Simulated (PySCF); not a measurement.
## `C([C@H](/C(=C/C=C)Cl)C)=C`, C8H11Cl

Geometry:
```tsv
atom	x (Å)	y (Å)	z (Å)
C1	3.808	-0.266	-0.676
C2	2.746	0.005	0.078
C3	1.397	0.026	-0.432
C4	0.293	0.287	0.273
Cl5	0.384	0.631	1.967
C6	-1.100	0.294	-0.295
C7	-1.782	1.649	-0.068
C8	-1.907	-0.809	0.334
C9	-2.384	-1.844	-0.328
H10	3.714	-0.491	-1.725
H11	4.805	-0.274	-0.270
H12	2.870	0.227	1.129
H13	1.282	-0.189	-1.486
H14	-1.020	0.110	-1.370
H15	-1.186	2.446	-0.505
H16	-2.765	1.648	-0.533
H17	-1.899	1.844	0.995
H18	-2.078	-0.705	1.397
H19	-2.962	-2.614	0.155
H20	-2.221	-1.965	-1.387
```

Level of theory: PySCF, GIAO KT1/6-31G magnetisability, rotational g tensor and spin-rotation constants, non-relativistic, gas phase. Geometry: GFN2-xTB.

Q: How diamagnetic is it, and how anisotropic?

A: Isotropic -1515 × 10⁻³⁰ J/T², or -91.2 × 10⁻⁶ cm³/mol; principal values -1712, -1505, -1328 × 10⁻³⁰ J/T², anisotropy 333 × 10⁻³⁰ J/T² (root of half the summed squared differences of the principal values). The susceptibility is in cgs units.

Q: Split it along the inertial axes a, b, c into diamagnetic and paramagnetic parts about the centre of mass, with the quadrupole moment.

A: 
```
axis  χ (10⁻⁶ cm³/mol)  diamagnetic (10⁻⁶ cm³/mol)  paramagnetic (10⁻⁶ cm³/mol)  summed x² of all electrons (Å²)  quadrupole Θ (D Å)
   a             -90.7                      -746.0                        655.2                            319.4               +2.94
   b             -84.7                     -1625.5                       1540.8                            112.1               +0.12
   c             -98.2                     -1830.7                       1732.5                             63.7               -3.06
```
Anisotropies 2χaa − χbb − χcc = +1.5 and 2χbb − χaa − χcc = +19.5 × 10⁻⁶ cm³/mol. Θ is traceless in Buckingham's convention.

Q: And the rotational g tensor?

A: 
```csv
axis,rotational constant (GHz),g,nuclear part,electronic part
a,1.9353,-0.0174,0.5783,-0.5957
b,0.8170,-0.0090,0.5824,-0.5914
c,0.7081,-0.0027,0.5736,-0.5764
```
Asymmetric top; isotopes 12C, 35Cl, 1H; no vibrational averaging.

Time and hardware: the PySCF run behind this (20 atoms in its input) took 23 s (wall time) on one thread of Intel Xeon 6975P-C, with a peak memory of 0.58 GiB. The host was shared with other jobs.
